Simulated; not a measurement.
Reactions of `[Cl][SnH3]`.

Isolated molecules relaxed with PBE0-D4/def2-TZVP; ΔE leaves out vibrations. CCSD(T)/CBS adds triple-zeta CCSD(T) − MP2 to the extrapolated MP2 energy (def2 sets, frozen cores). This one scheme is used for every species, atoms too. Functionals use def2-TZVPP. B3LYP here is the variant with VWN-RPA as its local correlation; programs differ in this. No spin–orbit coupling; open shells (•) take unrestricted orbitals. Spin–orbit coupling would lower the free atoms: a little for Cl. def2 core potentials past Kr. Bonds to Br, Se, Sn, Te are less sure, by a few kJ/mol each and by 10 to 20 or more in all where they break to atoms, as the def2 sets lack core-valence functions. Scalar relativity is left out up to krypton. Each species was taken in one conformer, which may not be the lowest.

```json
{"reaction": "`[Cl][SnH3]` + `B[C](=C)[AlH][CH3]` → `B[C](=C)[SnH3]` + `[CH3][AlH][Cl]`", "B3LYP-D4 (kcal/mol)": "-13.5", "ωB97M-V (kcal/mol)": "-13.9", "MP2/CBS(def2) (kcal/mol)": "-16.0", "CCSD(T)/CBS(def2) (kcal/mol)": "-15.1"}
{"reaction": "`[Cl][SnH3]` + NH₃ → `[NH2][SnH3]` + HCl", "B3LYP-D4 (kcal/mol)": "25.2", "ωB97M-V (kcal/mol)": "25.0", "MP2/CBS(def2) (kcal/mol)": "24.8", "CCSD(T)/CBS(def2) (kcal/mol)": "24.4"}
{"reaction": "`[Cl][SnH3]` + Cl• → `[Cl][SnH2]`• + HCl", "B3LYP-D4 (kcal/mol)": "-28.8", "ωB97M-V (kcal/mol)": "-29.3", "MP2/CBS(def2) (kcal/mol)": "-30.1", "CCSD(T)/CBS(def2) (kcal/mol)": "-27.2"}
{"reaction": "`[Cl][SnH3]` + `BO[SiH2]Br` → `[Cl][SnH2][Br]` + `BO[SiH3]`", "B3LYP-D4 (kcal/mol)": "-1.9", "ωB97M-V (kcal/mol)": "-0.4", "MP2/CBS(def2) (kcal/mol)": "-1.9", "CCSD(T)/CBS(def2) (kcal/mol)": "-1.7"}
{"reaction": "`[Cl][SnH3]` + `BC[SiH2]Cl` → `B[CH2][SnH2][Cl]` + `[SiH3]Cl`", "B3LYP-D4 (kcal/mol)": "1.0", "ωB97M-V (kcal/mol)": "1.8", "MP2/CBS(def2) (kcal/mol)": "-1.8", "CCSD(T)/CBS(def2) (kcal/mol)": "-0.9"}
{"reaction": "`[Cl][SnH3]` + CH₃SH → `C[S][SnH3]` + HCl", "B3LYP-D4 (kcal/mol)": "8.8", "ωB97M-V (kcal/mol)": "9.1", "MP2/CBS(def2) (kcal/mol)": "7.3", "CCSD(T)/CBS(def2) (kcal/mol)": "7.9"}
{"reaction": "`[Cl][SnH3]` + `[SiH3]`• → `[Cl][SnH2]`• + SiH₄", "B3LYP-D4 (kcal/mol)": "-19.3", "ωB97M-V (kcal/mol)": "-19.3", "MP2/CBS(def2) (kcal/mol)": "-16.8", "CCSD(T)/CBS(def2) (kcal/mol)": "-16.8"}
{"reaction": "`[Cl][SnH3]` + `C=CCCCl` → `C=[CH][SnH2][Cl]` + `CCCl`", "B3LYP-D4 (kcal/mol)": "-4.2", "ωB97M-V (kcal/mol)": "-3.8", "MP2/CBS(def2) (kcal/mol)": "-6.4", "CCSD(T)/CBS(def2) (kcal/mol)": "-5.6"}
{"reaction": "`[Cl][SnH3]` + `CO[Si](C)(F)[SeH]` → `[Cl][SnH2][SeH]` + `CO[SiH](C)F`", "B3LYP-D4 (kcal/mol)": "-4.7", "ωB97M-V (kcal/mol)": "-3.6", "MP2/CBS(def2) (kcal/mol)": "-5.6", "CCSD(T)/CBS(def2) (kcal/mol)": "-5.2"}
{"reaction": "`[Cl][SnH3]` + `O=CB[TeH]` → `O=[CH][SnH3]` + `ClB[TeH]`", "B3LYP-D4 (kcal/mol)": "8.6", "ωB97M-V (kcal/mol)": "8.3", "MP2/CBS(def2) (kcal/mol)": "8.8", "CCSD(T)/CBS(def2) (kcal/mol)": "9.0"}
```

Largest T1 diagnostic: 0.017, for `O=CB[TeH]`.

Wall-clock times of runs on species here (2 to 13 atoms): PBE0-D4/def2-TZVPP single point (27 runs), 0.2 to 8 s each on 2 to 4 threads, plus one NVIDIA H100 GPU for one of the runs; B3LYP-D4/def2-TZVPP single point (27 runs), 0.25 to 9.5 s each on 2 to 4 threads, plus one NVIDIA H100 GPU for one of the runs; B97M-V/def2-TZVPP single point (23 runs), 0.7 to 19 s each on 2 to 4 threads; PBE0-D4/def2-TZVP relaxation (27 runs), 0.65 s to 5.3 min each on 2 to 4 threads, plus one NVIDIA H100 GPU for one of the runs; CCSD(T)/def2-TZVPP single point (27 runs), 0.25 s to 4 min each on 2 to 4 threads, plus one NVIDIA H100 GPU for one of the runs; PBE0-D4/def2-TZVP vibrational analysis (23 runs), 1.5 s to 3 min each on 2 to 4 threads. They ran on various AMD EPYC, Arm Neoverse and Intel Xeon processors (where recorded). Some hosts and some GPUs were shared with other jobs. The program was a development build.
